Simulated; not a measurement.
Values are calculated unless marked as measured or tabulated.
All-electron atom: Po III in [Xe] 4f13.5 5d9.5 6s2 6p3 (fractional occupations, a model configuration).

Code: a radial shooting solver on a logarithmic mesh with Libxc functionals. Model: scalar-relativistic Kohn-Sham, PBE, spin-polarised, spherical densities, finite nucleus; open shells are filled with parallel spins first (spin-orbit coupling, left out, can overturn this in heavy ions); Fermi nuclear charge, rms radius 5.5628 fm.

Energy parts (Ry):
total: -44361.4249
kinetic: 50460.4056
electron-nucleus: -110807.4653
Hartree: 16788.3935
exchange-correlation: -802.7587

Orbitals (lengths in bohr, moments of r in powers of bohr; r(max) is where P^2 peaks):
orbital,occ.,eigenvalue (Ry),r(max),<r^2>
1s up,1,-6853.292,0.009481,0.0003356
1s down,1,-6853.287,0.009481,0.0003356
2s up,1,-1239.086,0.05526,0.005075
2s down,1,-1239.078,0.05526,0.005075
2p up,3,-1057.766,0.04622,0.004359
2p down,3,-1057.757,0.04622,0.004359
3s up,1,-302.7270,0.1559,0.03259
3s down,1,-302.6888,0.1559,0.03258
3p up,3,-251.0770,0.1565,0.03395
3p down,3,-251.0371,0.1565,0.03395
3d up,5,-199.8779,0.1276,0.02815
3d down,5,-199.8448,0.1276,0.02814
4s up,1,-72.26741,0.3494,0.1541
4s down,1,-72.20472,0.3494,0.1542
4p up,3,-55.30731,0.3693,0.1769
4p down,3,-55.24728,0.3694,0.1769
4d up,5,-36.14742,0.3743,0.1966
4d down,5,-36.08739,0.3743,0.1967
4f up,7,-15.13916,0.3334,0.2151
4f down,6.5,-15.07497,0.3335,0.2152
5s up,1,-14.63896,0.7495,0.7217
5s down,1,-14.58331,0.7496,0.7218
5p up,3,-9.74339,0.8333,0.9315
5p down,3,-9.68872,0.8336,0.9298
5d up,5,-4.24996,0.9811,1.489
5d down,4.5,-4.18114,0.9805,1.466
6s up,1,-2.75245,1.729,4.114
6s down,1,-2.58636,1.709,4.071
6p up,3,-1.75117,2.101,6.277
6p down,0,-1.57139,2.092,6.425

The highest occupied level is 6p up at -23.826 eV. The spin density at the nucleus is -20.73 e/bohr^3 (1s -1.62, 2s -1.05, 3s -6.90, 4s 4.82, 5s 1.79, 6s -17.78). Summed over all electrons, <r^2> = 54.91 bohr^2, which gives a Langevin (diamagnetic) susceptibility term of -43.5 x 10^-6 cm^3/mol. Spin moment in Bohr magnetons: 4.

Timing: the run behind this took 0.39 s (wall time) on one thread (processor not recorded).
